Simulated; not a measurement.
AlH2(CF3) (CH₂AlF₃), relaxed as a singlet with RKS PBE-D4/def2-SVP, starting from the GFN1-xTB geometry. Force threshold 0.02 eV/Å.

Start:

```xyz
7

Al    0.8878   -0.6015    0.4589
H     1.2342   -1.9440   -0.1977
H     1.5297   -0.0690    1.7478
C    -0.5789    0.4628   -0.3572
F    -1.5166   -0.3792   -0.8864
F    -0.3030    1.3466   -1.3488
F    -1.2533    1.1843    0.5835
```

Problem. Estimate the energy that the relaxation releases and the steps that it takes.

Solution. 0.11 eV, in 8 steps; 13 s on 4 threads of Intel Xeon Platinum 8259CL on a shared host. No frequencies were taken in this run, so the end may be a saddle point.

Problem. Does the start keep its bonding?

Solution. By distances, no bond broke or formed. The bond that changes most is Al1–H2, from 1.53 to 1.59 Å (atoms count from 1).

Problem. Predict the relaxed structure.

Solution. 
```xyz
7

Al    0.870   -0.620    0.478
H     1.307   -1.959   -0.267
H     1.600   -0.012    1.757
C    -0.671    0.432   -0.318
F    -1.620   -0.336   -0.926
F    -0.158    1.261   -1.291
F    -1.327    1.234    0.566
```
Bond lengths: 3 × C–F 1.36 to 1.38 Å; 1 × Al–C 2.03 Å; 2 × Al–H 1.59 Å.
